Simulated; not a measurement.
Consider the formal hydrolysis of a C–Si bond: `[SiH3]C1([SiH3])[SiH2]S1` + H₂O → `OC1([SiH3])[SiH2]S1` + SiH₄.

Gas-phase electronic energies from the program, PBE0-D4/def2-TZVP geometries. CCSD(T)/CBS is the MP2 limit (def2-TZVPP, def2-QZVPP) plus CCSD(T) − MP2 in def2-TZVPP, frozen cores. This one scheme is used for every species. Each species was taken in one conformer, which may not be the lowest.

```tsv
species	CCSD(T)/def2-TZVPP energy (Eh)
`[SiH3]C1([SiH3])[SiH2]S1`	-1307.73717
H₂O	-76.33701
`OC1([SiH3])[SiH2]S1`	-1092.59358
SiH₄	-291.43564
```

(1) Work out ΔE.

Largest T1 diagnostic among the species: 0.014.

Answers

(1) ΔE = (-1092.59358) + (-291.43564) − (-1307.73717) − (-76.33701) = 0.04496 Eh = +118.0 kJ/mol. CCSD(T)/CBS gives +124.7 kJ/mol.

In def2-TZVPP, CCSD(T) changes the Hartree–Fock value by +11.5 kJ/mol (the triples alone add −0.4 kJ/mol) and MP2 changes it by +24.7 kJ/mol. From PBE to PBE0 (25 % exact exchange), in def2-TZVPP and without D4, ΔE moves by +12.0 kJ/mol. The D4 term adds +12.7 kJ/mol with B3LYP and +7.1 kJ/mol with PBE0; it sums over pairs of atoms, weighted by their polarisabilities, and B3LYP, whose exchange is more repulsive, gets the larger term.

B3LYP here is the variant with VWN-RPA as its local correlation; programs differ in this.

Wall-clock times of runs on species here (3 to 13 atoms): PBE0-D4/def2-TZVPP single point (4 runs), 0.2 to 7.5 s each; CCSD(T)/def2-TZVPP single point (4 runs), 0.3 s to 11 min each. They ran on 2 to 4 threads of Arm Neoverse N1 or Arm Neoverse V2 (where recorded). Some hosts were shared with other jobs. The program was a development build.
